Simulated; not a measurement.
Rn80+, 6 electrons, occupied as [He] 2s2 2p2 (the NIST ground configuration).

All-electron calculation, Dirac Kohn-Sham, BLYP, spin-unpolarised, spherical densities, finite nucleus; open shells fill j = l - 1/2 first; Fermi nuclear charge, rms radius 5.6915 fm. Program: a radial shooting solver on a logarithmic mesh with Libxc functionals.

Energy parts (eV):
part                      energy
total                 -333262.42
kinetic                432600.18
electron-nucleus      -775003.21
Hartree                 12277.11
exchange-correlation    -3136.50

Orbitals (lengths in bohr, moments of r in powers of bohr; <r^-3> diverges for s and p1/2):
| orbital | occ. | eigenvalue (eV) | <r^-3> | <r^2> |
|---|---|---|---|---|
| 1s1/2 | 2 | -108164.8 | - | 0.0003138 |
| 2s1/2 | 2 | -26569.74 | - | 0.004412 |
| 2p1/2 | 2 | -26192.33 | - | 0.003036 |
| 2p3/2 | 0 | -23218.64 | 30120 | 0.004074 |

The highest occupied level is 2p1/2 at -26192 eV. Summed over all electrons, <r^2> = 0.01552 bohr^2, which gives a Langevin (diamagnetic) susceptibility term of -0.0123 x 10^-6 cm^3/mol.

Time and hardware: the run behind this needed 0.03 s on one thread (processor not recorded).
